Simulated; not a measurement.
N₂, charge +1, doublet, at a GFN2-xTB geometry (a state made from the parent by changing its charge; the spin is typed, not shown lowest).

The input:
Input:
```yaml
crystal:
  periodic: [false, false, false]
  atoms:
    - {symbol: N, position_ang: [-0.00000000, -0.00000000, -0.53414776]}
    - {symbol: N, position_ang: [0.00000000, 0.00000000, 0.53414776]}
basis:
  gaussian:
    orbitals: cc-pVQZ
hamiltonian:
  xc: r2scan
total_charge: 1
magnetization: {spin_polarized: true, initial_magnetization: 1}
```

Problem. What does this run give for the number of basis functions, total energy, <S^2>?

Solution. 
```yaml
number_of_basis_functions: 110
total_energy: -108.940152 Ha
"<S^2>": 0.754
```
